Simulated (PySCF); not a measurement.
A survey of 17O NMR shifts

Computed data (PySCF): σ from GIAO-PBE0/pcSseg-1, geometry from GFN2-xTB. Non-relativistic, a single conformation, fast rotation and ring inversion assumed for equivalent nuclei, isolated molecule.

Shieldings were converted by a linear fit to measured shifts: 17O (scatter 10.7 ppm rms, 12.2 ppm with the 3 outliers that the fit left out vs liquid water, solution or neat liquid). A few per cent of atoms miss by over 2 rms, more outside the fitted compound classes.

Task: Give the 17O shifts of `C[C@@H]1CO[C@@H](C#N)CO1`, `C=CO/C=C/NC(C)=O`, `COc1coc(C=O)p1`.

Result: 
```
                                                      compound                     environment  δ (ppm)
[CH3:1][C@@H:2]1[CH2:3][O:4][C@@H:5]([C:6]#[N:7])[CH2:8][O:9]1                O9: ether oxygen     23.2
[CH3:1][C@@H:2]1[CH2:3][O:4][C@@H:5]([C:6]#[N:7])[CH2:8][O:9]1                O4: ether oxygen     10.1
  [CH2:1]=[CH:2][O:3]/[CH:4]=[CH:5]/[NH:6][C:7]([CH3:8])=[O:9]  O9: amide-type carbonyl oxygen    364.1
  [CH2:1]=[CH:2][O:3]/[CH:4]=[CH:5]/[NH:6][C:7]([CH3:8])=[O:9]                O3: ether oxygen    114.7
        [CH3:1][O:2][c:3]1[cH:4][o:5][c:6]([CH:7]=[O:8])[p:9]1             O8: aldehyde oxygen    530.2
        [CH3:1][O:2][c:3]1[cH:4][o:5][c:6]([CH:7]=[O:8])[p:9]1        O5: aromatic ring oxygen    269.6
        [CH3:1][O:2][c:3]1[cH:4][o:5][c:6]([CH:7]=[O:8])[p:9]1                O2: ether oxygen     50.2
```

Task: Order these by 17O shift, lowest first.
A. CC(C)OC([SiH3])([SiH3])[SiH3]
B. C=CC1=C(OC(F)(F)F)C1=C
C. C=C(C)C(F)=C=O

Result: A (3.6 ppm, ether oxygen), B (122.1 ppm, ether oxygen), C (518.1 ppm, carbonyl oxygen).

In solution the two oxygens of a carboxylic acid give one averaged line by proton exchange, and hydrogen bonding shields acid and N–H amide carbonyl oxygens by tens of ppm; neither is in these numbers.

Time and hardware: 6 timed runs behind this (PBE0/pcSseg-1 NMR shielding; inputs of 12 to 24 atoms) needed 27 to 66 s of wall time each (median 35 s), on one thread of Arm Neoverse V2 (where recorded). Some hosts were shared, so the times are rough.
